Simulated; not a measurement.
Species: No II. Configuration: [Xe] 4f14 5d10 5f14 6s1.5 6p6 7s1.5 (fractional occupations, a model configuration). Method: Dirac Kohn-Sham, exchange-only B88, spin-unpolarised, spherical densities, finite nucleus; Fermi nuclear charge, rms radius 5.9 fm (estimated from 0.836 A^(1/3) + 0.57 fm); computed with a radial shooting solver on a logarithmic mesh with Libxc functionals.

Radial electron density D(r) = 4 pi r^2 rho(r):

```
   r/bohr * D(r) (the largest magnitude, 199, reaches the edge; | marks zero)
0.0009263 |         *
 0.001276 |              *
 0.001757 |                    *
   0.0024 |                           *
 0.003305 |                                  *
 0.004552 |                                         *
 0.006218 |                                             *
 0.008563 |                                             *
  0.01179 |                                         *
  0.01624 |                                       *
  0.02219 |                                            *
  0.03055 |                                                     *
  0.04208 |                                                     *
  0.05748 |                                             *
  0.07916 |                                                 *
    0.109 |                                                      *
   0.1489 |                                        *
   0.2051 |                                      *
   0.2824 |                                      *
   0.3859 |                    *
   0.5314 |              *
   0.7318 |            *
   0.9997 |      *
    1.377 |   *
    1.896 |*
     2.59 *
    3.567 *
    4.912 *
    6.711 *
    9.242 *
```

D(r) has 5 maxima, at r = 0.00712, 0.0361, 0.102, 0.247, 0.558 bohr, and minima at 0.0155, 0.0633, 0.178, 0.511 bohr, inside which lie 2.13, 10.74, 30.25, 64.02 electrons.

Timing: the run behind this needed 0.13 s (wall time) on one thread (processor not recorded).
